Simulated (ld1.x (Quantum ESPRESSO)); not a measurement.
## Building the PAW potential for Yb (PBE, scalar-relativistic).

ld1.x (Quantum ESPRESSO) 7.5 input, shortened:

```
&input
   title='Yb', zed=70., rel=1, dft='PBE', iswitch=3,
   config='[Xe] 4f14 5d0 6s2 6p0'
 /
 &inputp
   pseudotype=3, lpaw=.true., tm=.true., lloc=-1, rcloc=1.75,
   nlcc=.true., rcore=0.40,
   which_augfun='PSQ', rmatch_augfun_nc=.true.
 /
8
5S  1  0   2.00   0.00  1.90  2.45  0.0
6S  2  0   2.00   0.00  1.90  2.45  0.0
5P  2  1   6.00   0.00  1.95  2.25  0.0
6P  3  1   0.00   0.00  1.95  2.25  0.0
5D  3  2   0.00   0.00  2.15  2.45  0.0
5D  3  2   0.00   3.60  2.15  2.45  0.0
4F  4  3  14.00   0.00  0.60  0.65  0.0
4F  4  3   0.00   1.00  0.60  0.65  0.0
 &test
   configts(1)='4f14 5s2 5p6 5d0 6s2 6p0'
 /
```

All-electron outer shells of the reference configuration (PBE, scalar-relativistic, ld1.x):

| shell | level (eV) | outermost node (bohr) | outermost maximum (bohr) |
| --- | --- | --- | --- |
| 4p | -338.25 | 0.26 | 0.48 |
| 4d | -177.93 | 0.24 | 0.49 |
| 5s | -54.92 | 0.58 | 1.07 |
| 5p | -27.42 | 0.62 | 1.24 |
| 6s | -3.92 | 1.47 | 3.28 |
| 4f | -3.01 | – | 0.49 |
| 6p | -1.11 | 1.81 | 4.66 |
| 5d | -0.67 | 0.70 | 2.12 |

Problem. Is the overlap operator S = 1 + Σ q|β⟩⟨β| positive definite (Bessel basis up to 400 Ry)?

Solution. No: its lowest eigenvalue is -0.132, in the p channel, so the generalised eigenproblem breaks down once the basis is large enough.

Its largest configuration-test error is -9.5 meV (4f14 5s2 5p6 5d0 6s0 6p0). Test run stopped at test 3 of 7 (negative rho).

The ghost test of this file was not conclusive. Its overlap operator is not positive definite in a basis up to 400 Ry (lowest eigenvalue s -0.02, p -0.13), so the file is unfit for use: the generalised eigenproblem breaks down once the basis is large enough, and its test numbers describe a broken file.

Time and hardware: the run behind this took 1.9 s (wall time) on one thread (processor not recorded).
